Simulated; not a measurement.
Input (wB97X/def2-TZVPD):

Input:
```yaml
crystal:
  periodic: [false, false, false]
  atoms:
    - {symbol: Cs, position_ang: [-0.00000000, -0.00000000, -0.73608574]}
    - {symbol: Cl, position_ang: [0.00000000, 0.00000000, 2.38145385]}
basis:
  gaussian:
    orbitals: def2-TZVPD
hamiltonian:
  xc: {name: wB97X}
```

End of the output:

```
WARN dft: RAYON_NUM_THREADS=1 ignored (pool sized by the plan → 1); use --threads N
Functional definition: wB97X
integrals: 0.06 GiB planned
598 factors; their error is unknown
integrals: 0.09 GiB planned
214 factors; integrals over basis functions are off by at most 4.5e-5 eV
mean field: 0.32 GiB planned
mean field evaluation 1: about -13072.1563 eV, gradient 2.3e1 eV
mean field evaluation 2: about -13073.1764 eV, gradient 1.9e1 eV
mean field evaluation 4: about -13073.8261 eV, gradient 2.8e-1 eV
mean field evaluation 8: about -13073.8431 eV, gradient 4.6e-3 eV
mean field -13073.84305212 eV, -480.4548703962 hartree, gradient 4.7e-5 eV, S^2 0.000000; 0 other end points of the search recorded, 0 dependent functions left out
reference -13073.84301709 eV, -480.4548691091 hartree; 13, 13 occupied and 65, 65 virtual orbitals, 598 factors
Total energy: -13073.84301709 eV, -480.4548691091 hartree
```
